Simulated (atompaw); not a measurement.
## Varying the PAW (atompaw) potential for lanthanum (La)

Base potential:

atompaw 4.2.0.5 input, output lines left out:

```
La 57
LDA-PW scalarrelativistic loggrid 2001 logderivrange -3 5 201
6 6 5 4 0 0
6 0 0
6 1 0
5 2 1
4 3 0
0 0 0
c
c
c
c
c
v
c
c
c
c
v
c
c
v
v
3
3.00 2.65 2.45 2.40
y
1.65
n
y
-0.2
n
y
3.35
n
y
1.35
n
custom polynom2 7 10 vanderbiltortho besselshape
4 0 ultrasoft
3.00
3.00
3.00
3.00
3.00
3.00
1.10
1.10
```

Cutoffs, loose and tight: the cutoffs (Ry, on a coarse ladder) from which the occupation-weighted sum of valence levels, in a spherical-Bessel basis at the reference potential, stays within 10 and 1 mRy of its value at 400 Ry. They see the waves, projectors and local potential, not the compensation charge or the core. A dash means not determined.

For the base: The cutoffs count occupied waves only; the empty 4f level needs over 300 Ry at the loose tolerance.

A true bound ghost makes a file unfit for plane-wave use even where its test errors are small: the radial tests pick states by their node count and pass the ghost by.

```csv
change,outcome,"cutoff, loose","cutoff, tight",bound ghosts
base,generated,10 Ry,25 Ry,"s, p"
"local potential ultrasoft scheme with l = 4 at 0 Ry, radius 2.34 bohr",generated,10 Ry,25 Ry,"s, p"
"augmentation sinc compensation charge, radius 2.65 bohr; PAW radius 3.00 bohr; waves and projectors: custom polynom2 7 10 vanderbiltortho",generated,10 Ry,25 Ry,"s, p"
wave 4f channel at 1.35 Ry: rc 1.10 bohr becomes 4f channel at 0.87 Ry: rc 1.10 bohr,generated,10 Ry,25 Ry,"s, p"
wave 4f channel at 1.35 Ry: rc 1.10 bohr becomes 4f channel at 1.35 Ry: rc 2.74 bohr,generated,10 Ry,25 Ry,"s, p"
"local potential bessel scheme, radius 2.45 bohr",generated,10 Ry,25 Ry,"p, s"
reference 4f0 5d1 6s2 6p0,generated,10 Ry,21 Ry,"s, p"
"augmentation besselshape compensation charge, radius 1.88 bohr; PAW radius 3.00 bohr; waves and projectors: custom polynom2 7 10 vanderbiltortho",generated,10 Ry,25 Ry,"s, p"
"all radii scaled by about 1.27 (s 3.82, p 3.82, d 3.82, f 1.40 bohr); local potential ultrasoft scheme with l = 4 at 0 Ry, radius 3.12 bohr; augmentation besselshape compensation charge, radius 3.36 bohr; PAW radius 3.82 bohr; waves and projectors: custom polynom2 7 10 vanderbiltortho; core correction smooth core density matched at 3.04 bohr",generated,8 Ry,15 Ry,s
core correction smooth core density matched at 1.82 bohr,generated,10 Ry,25 Ry,"s, p"
```

(1) What comes out with this change to the base: waves 6s (bound); 6s channel at 1.65 Ry; 6p (bound); 6p channel at -0.2 Ry; 5d (bound); 5d channel at 3.35 Ry; 4f (bound); 4f channel at 1.35 Ry; augmentation besselshape compensation charge, radius 2.65 bohr; PAW radius 3.00 bohr; waves and projectors: bloechl?

(2) What comes out with this change to the base: augmentation besselshape compensation charge, radius 2.65 bohr; PAW radius 3.00 bohr; waves and projectors: custom rrkj gramschmidtortho?

(3) What comes out with this change to the base: functional PBE?

Results:

(1) outcome: failed: atompaw: terminating projector 1000. Cause: the iteration for the Blöchl projector did not settle.

(2) outcome: failed: atompaw: The overlap operator has at least one negative eigenvalue!. Cause: the overlap operator built from these waves and projectors is not positive definite.

(3) outcome: generated; cutoff, loose: 12 Ry; cutoff, tight: 25 Ry; bound ghosts: s, p.

Cost: 13 timed runs behind this (2 unconverged or failed) lasted 5.6 to 8.5 s of wall time each (median 6.1 s), on one thread (processor not recorded).
